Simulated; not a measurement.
A nudged elastic band was laid between two geometries of CH6Ge + H2 (10 atoms, charge 0, multiplicity 1).

All numbers below come from RKS B3LYP-D4/def2-SVP.

```yaml
movable_images: 7
climbing_image: yes
spring: 5.0 eV/Å²
optimiser: quadratic models (default)
start_path: through a guess of the saddle point
force_threshold: 0.05 eV/Å
iteration_limit: 60
end_points: relaxed
```

Initial state:

```xyz
10
Properties=species:S:1:pos:R:3
Ge -0.135 0.324 0.171
C -0.184 0.381 2.136
H -1.225 0.380 2.492
H 0.333 -0.495 2.555
H 0.312 1.292 2.503
H 1.325 0.328 -0.333
H -0.865 1.551 -0.420
H -0.830 -0.955 -0.347
H 0.974 -2.832 0.840
H 1.536 -2.881 1.351
```

Final state:

```xyz
10
Properties=species:S:1:pos:R:3
Ge -0.056 -0.437 -0.796
C 0.303 -0.144 2.987
H -0.784 -0.033 2.874
H 0.569 -0.099 4.052
H 0.813 0.668 2.448
H 1.258 0.336 -0.579
H -1.221 0.344 -0.163
H -0.309 -0.603 -2.306
H 0.050 -1.825 -0.140
H 0.617 -1.112 2.572
```

(1) What changes between the two ends?

(2) What energy profile does the band end with?

(3) What is the geometry of the highest image?

## Answers

(1) Bonds broken: Ge1–C2, H9–H10. Bonds formed: Ge1–H9, C2–H10. CH6Ge + H2 becomes CH4 + GeH4.

(2) The forces met the threshold. The highest image is number 3 of 0 to 8, 3.36 eV above the first end and 3.88 eV above the last; the last end lies 0.52 eV below the first. Neighbouring images differ by up to 2.7 eV, so the band resolves the path poorly. A vibrational analysis at the climbing image gives one clearly imaginary mode, 1961i cm⁻¹: a first-order saddle point. The orbitals stay closed-shell, which can raise the energy where a bond breaks towards radicals; this wasn't checked here.

```
image  path coordinate (Å)  energy (eV)  Ge1–C2 (Å)  H9–H10 (Å)  Ge1–H9 (Å)
    0                 0.00         0.00        1.97        0.76        3.41
    1                 0.98         0.05        1.97        0.76        3.08
    2                 1.96         0.69        2.02        0.76        2.45
    3                 2.95         3.36        2.33        1.15        1.91
    4                 3.86         0.79        2.86        1.57        1.58
    5                 4.77        -0.30        3.37        1.89        1.54
    6                 5.69        -0.50        3.88        2.48        1.54
    7                 6.60        -0.51        3.95        2.79        1.54
    8                 7.52        -0.52        3.81        2.86        1.54
```

(3) 
```xyz
10
Properties=species:S:1:pos:R:3
Ge 0.084 -0.255 -0.026
C 0.015 -0.046 2.297
H -1.074 0.053 2.409
H 0.404 -0.699 3.103
H 0.510 0.933 2.360
H 1.438 0.064 -0.685
H -0.688 1.125 0.044
H -0.897 -1.224 -0.717
H 0.920 -1.807 0.697
H 0.528 -1.049 1.466
```

The run took 5.4 min on 2 threads of Arm Neoverse V1, with other jobs on the host, peak memory 0.17 GiB.
